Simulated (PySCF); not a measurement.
Positional isomers: butadiene methoxy. Isolated molecules, 0 K electronic values unless said otherwise. One relaxed conformer stands for each flexible species; it need not be the lowest. Strings in code marks are SMILES.

These are PBE-D3(BJ)/def2-TZVP // B3LYP-D3(BJ)/def2-TZVP in PySCF values and carry that method's errors. All candidates: neutral, multiplicity 1. Excitations are Tamm–Dancoff values on a coarser integration grid. The basis has no diffuse functions, so Rydberg states are missing or too high.

```yaml
brightest of the four lowest singlets (TDA): 5.22 eV
HOMO: -4.92 eV
LUMO: -1.36 eV
```

Problem. Identify which member has these values.
(A) `C=C/C=C\OC` (C–C–C–C torsion -180°, C–C–O–C torsion 180°)
(B) `C=C/C=C/OC` (C–C–C–C torsion -180°, C–C–O–C torsion 0°)
(C) `C=CC(=C)OC` (C–C–C–O torsion 0°, C–C–O–C torsion 0°)

Solution. A, `C=C/C=C\OC` (C–C–C–C torsion -180°, C–C–O–C torsion 180°). The others give `C=C/C=C/OC` (C–C–C–C torsion -180°, C–C–O–C torsion 0°): 5.65 eV, -5.03 eV, -1.20 eV; `C=CC(=C)OC` (C–C–C–O torsion 0°, C–C–O–C torsion 0°): 6.40 eV, -5.41 eV, -1.55 eV
